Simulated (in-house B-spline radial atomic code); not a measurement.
Inner levels of rutherfordium as electrons are removed. A shift is the extra binding of the orbital against the neutral atom ([Rn] 5f14 6d2 7s2). The density at the nucleus is averaged over the nuclear charge. Computed with an all-electron radial atomic-structure program (B-spline basis): Dirac-Hartree-Fock, average of the configuration, finite nuclei.

```tsv
ion	configuration	shift of 3d5/2 (eV)	shift of 3p3/2 (eV)	shift of 2p1/2 (eV)	radius of 3d5/2 (bohr)	radius of 3p3/2 (bohr)	radius of 2p1/2 (bohr)	Σ<r²> (bohr²)	change of density at nucleus (bohr⁻³)
Rf68+	[Ar] 3d10 4s2 4p6	4160.22	4125.91	4364.63	0.11803	0.13119	0.036634	0.89098	4659.6
Rf69+	[Ar] 3d10 4s2 4p5	4275.59	4238.01	4498.15	0.11788	0.13119	0.036627	0.81337	3032.1
Rf70+	[Ar] 3d10 4s2 4p4	?	?	?	?	?	?	?	?
Rf71+	[Ar] 3d10 4s2 4p3	4508.47	4464.24	4768.19	0.11758	0.13091	0.036612	0.66134	-362.1
Rf72+	[Ar] 3d10 4s2 4p2	4625.98	4578.35	4904.71	0.11743	0.13077	0.036605	0.58689	-2130.3
Rf73+	[Ar] 3d10 4s2 4p1	?	?	?	?	?	?	?	?
Rf74+	[Ar] 3d10 4s2	4863.13	4808.57	5180.76	0.11712	0.13048	0.036589	0.44101	-5814
Rf75+	[Ar] 3d10 4s1	4986.89	4929.1	5324.53	0.11695	0.1303	0.036579	0.37671	-99507.1
Rf76+	[Ar] 3d10	5111.31	5050.26	5469.24	0.11678	0.13012	0.03657	0.3132	-194688
Rf77+	[Ar] 3d9	5311.63	5232.65	5722.93	0.11616	0.12959	0.036553	0.29537	-188472
Rf78+	[Ar] 3d8	5513.54	5416.36	5978.95	0.11554	0.12907	0.036535	0.27791	-182166
Rf79+	[Ar] 3d7	?	?	?	?	?	?	?	?
Rf80+	[Ar] 3d6	5922.13	5787.69	6497.98	0.11432	0.12803	0.036498	0.24407	-169283
```

**Question.** Fill in the row of Rf70+.

**Answer.** shift of 3d5/2 (eV): 4391.67; shift of 3p3/2 (eV): 4350.79; shift of 2p1/2 (eV): 4632.67; radius of 3d5/2 (bohr): 0.11773; radius of 3p3/2 (bohr): 0.13105; radius of 2p1/2 (bohr): 0.03662; Σ<r²> (bohr²): 0.73683; change of density at nucleus (bohr⁻³): 1358.6.

**Question.** Fill in the row of Rf73+.

**Answer.** shift of 3d5/2 (eV): 4744.2; shift of 3p3/2 (eV): 4693.13; shift of 2p1/2 (eV): 5042.24; radius of 3d5/2 (bohr): 0.11727; radius of 3p3/2 (bohr): 0.13062; radius of 2p1/2 (bohr): 0.036597; Σ<r²> (bohr²): 0.51345; change of density at nucleus (bohr⁻³): -3947.3.

**Question.** Fill in the row of Rf79+.

**Answer.** shift of 3d5/2 (eV): 5717.04; shift of 3p3/2 (eV): 5601.37; shift of 2p1/2 (eV): 6237.3; radius of 3d5/2 (bohr): 0.11493; radius of 3p3/2 (bohr): 0.12855; radius of 2p1/2 (bohr): 0.036517; Σ<r²> (bohr²): 0.26082; change of density at nucleus (bohr⁻³): -175770.

Run times: 14 timed runs behind this needed 0.41 to 2.5 s of wall time each (median 0.55 s), on one thread (processor not recorded).
